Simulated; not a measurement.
Reactions of C2H2ClNO, SMILES `N=C(Cl)C=O`.

Isolated molecules relaxed with PBE0-D4/def2-TZVP; ΔE leaves out vibrations. CCSD(T)/CBS adds triple-zeta CCSD(T) − MP2 to the extrapolated MP2 energy (def2 sets, frozen cores). This one scheme is used for every species. Functionals use def2-TZVPP. For Br outer-core shells are correlated without core-valence functions, which leaves a few kJ/mol of doubt a bond. Scalar relativity is left out up to krypton. Each species was taken in one conformer, which may not be the lowest.

```tsv
reaction	CCSD(T)/CBS(def2) (kcal/mol)
`N=C(Cl)C=O` + H₂ → `N=CC=O` + HCl	-13.0
`N=C(Cl)C=O` + `BF` → `O=CBF` + `N=CCl`	3.2
`N=C(Cl)C=O` + NH₃ → `NC=O` + `N=CCl`	-7.9
`N=C(Cl)C=O` + HBr → `N=C(Cl)Br` + `C=O`	?
```

(1) Fill in the missing values. (Estimate.)

Largest T1 diagnostic: 0.016, for `NC=O`.

## Answers

(1) The program gave: `N=C(Cl)C=O` + HBr → `N=C(Cl)Br` + `C=O`: +13.7 kcal/mol.

Wall-clock times of runs on species here: PBE0-D4/def2-TZVP vibrational analysis (12 runs), 0.15 s to 1.8 min each. They ran on 2 to 4 threads of various AMD EPYC, Arm Neoverse and Intel Xeon processors (where recorded). Some shared hosts; development build.
